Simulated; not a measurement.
All-electron atom: Mg IV in [He] 2s1.5 2p5 3d0.5 (fractional occupations, a model configuration). Method: scalar-relativistic Kohn-Sham, PW91, spin-polarised, spherical densities, finite nucleus; open shells are filled with parallel spins first; Fermi nuclear charge, rms radius 3.057 fm; computed with a radial shooting solver on a logarithmic mesh with Libxc functionals.

Unscreened Slater integrals over Kohn-Sham orbitals (eV). They are taken over the spin-up orbitals.

F0(3d,3d): 9.6016
F2(3d,3d): 4.8578
F4(3d,3d): 3.1206
F0(3d,2p): 12.663
F2(3d,2p): 2.0501
G1(3d,2p): 1.2979
G3(3d,2p): 0.72989
F0(3d,2s): 12.660
G2(3d,2s): 0.99332
F0(3d,1s): 12.780
G2(3d,1s): 0.0054178
F0(2p,2p): 40.144
F2(2p,2p): 18.510
F0(2p,2s): 38.487
G1(2p,2s): 23.052
F0(2p,1s): 56.405
G1(2p,1s): 7.5738
F0(2s,2s): 37.411
F0(2s,1s): 52.843
G0(2s,1s): 4.2790
F0(1s,1s): 196.27

Derived for the open shells (J is the average intra-shell exchange parameter used in DFT+U). 2p: J = F2/5 = 3.702 eV. 3d: Racah B = F2/49 - 5 F4/441 = 0.06376 eV, C = 35 F4/441 = 0.2477 eV, C/B = 3.88, F4/F2 = 0.642, J = (F2 + F4)/14 = 0.5699 eV.

The calculation behind this took 0.07 s of wall time on one thread (processor not recorded).
